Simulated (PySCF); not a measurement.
# Correlation energy of U(2+) (uranium, charge +2)

[Rn] 5f3 6d1, one real determinant (an excited configuration). Calculation: PySCF 2.14, in cc-pVDZ-X2C (9s8p6d4f1g, 100 functions); the spin-free X2C one-electron Hamiltonian (Gaussian nucleus). Frozen: [Xe] 4f14 5d10; 12 electrons correlated.

```
  level  correlation energy (mhartree)
   CCSD                        -277.75
    (T)                         -10.19
CCSD(T)                        -287.94
```

Diagnostics: T1 = 0.081, D1 = 0.3927, largest double amplitude 0.103.

The real determinant used has ⟨L²⟩ near 40 against 72 for a pure L term, so it mixes terms. Spin-orbit coupling, absent here, splits the open shell strongly. T1 exceeds 0.03, a sign that the reference determinant is poor.

Cost of the coupled-cluster step: of the order of 28 core-seconds, for 12 correlated electrons.

The reference is one real determinant that mixes LS terms of this configuration.
